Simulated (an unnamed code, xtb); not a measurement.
# Relative energy of two isomers of C6H3FSSe

Structure I is `Fc1c[se]c2ccsc12`, a singlet and structure II is `Fc1csc2cc[se]c12`, a singlet. Both are isolated molecules in the gas phase, relaxed with PBE-D3(BJ)/def2-SVP.

Runs give these differences E(II) − E(I): GFN2-xTB −0.32 kJ/mol; HF/STO-3G +1.50 kJ/mol (at GFN2-xTB geometries); r2SCAN-D4/def2-SVP +0.41 kJ/mol (at GFN2-xTB geometries).

Task: Which of the two would you expect CCSD(T)/def2-SVP + ΔMP2/def2-TZVPP electronic energies to favour?

Result: Too close to call at this level: CCSD(T)/def2-SVP + ΔMP2/def2-TZVPP gives E(II) − E(I) = +0.74 kJ/mol.

Level by level:

| level | geometry | E(II) − E(I) (kJ/mol) | departure from the last row (kJ/mol) | job, with rough time for the two |
| --- | --- | --- | --- | --- |
| GFN2-xTB | GFN2-xTB | −0.32 | −1.06 | optimisation |
| HF/STO-3G | GFN2-xTB | +1.50 | +0.77 | single point, 0.52 s |
| r2SCAN-D4/def2-SVP | GFN2-xTB | +0.41 | −0.32 | single point, 2.5 s |
| PBE-D3(BJ)/def2-SVP | PBE-D3(BJ)/def2-SVP | +0.03 | −0.71 | optimisation, 11 s |
| HF/def2-SVP | PBE-D3(BJ)/def2-SVP | +0.58 | −0.16 | part of the CCSD(T) run |
| MP2/def2-SVP | PBE-D3(BJ)/def2-SVP | +0.65 | −0.09 | part of the CCSD(T) run |
| CCSD(T)/def2-SVP | PBE-D3(BJ)/def2-SVP | +0.60 | −0.14 | single point |
| CCSD(T)/def2-SVP + ΔMP2/def2-TZVPP | PBE-D3(BJ)/def2-SVP | +0.74 |  | single point, 57 s |

As drawn, both hold the same kinds of bond in the same numbers.

The largest departure from CCSD(T)/def2-SVP + ΔMP2/def2-TZVPP is that of GFN2-xTB, 1.06 kJ/mol. The last row adds to CCSD(T) the change of the MP2 difference between the two basis sets, here +0.14 kJ/mol.

With thermal terms from frequencies at re-optimised GFN2-xTB minima (ideal gas, soft modes damped towards free rotors, one conformer each, 298.15 K, 1 atm): on the last row, ΔE + ΔZPE = +0.76, ΔH = +0.76, ΔG = +0.73 kJ/mol.

The correlated steps freeze 21 core orbitals; the filled d shell of Se is correlated, in a basis made for valence electrons. Run with the unnamed code, xtb 6.7.1; the last row on 4 threads of Intel(R) Xeon(R) 6975P-C (Granite Rapids) on a shared host.

Wall time of the runs with 12 atoms in the input: unnamed code (10 runs), 0.26 to 19 s each. They ran on 4 threads of Intel Xeon 6975P-C (Granite Rapids). Each time covers all that its run computed. The machines were shared with other jobs. The unnamed code was a development build.
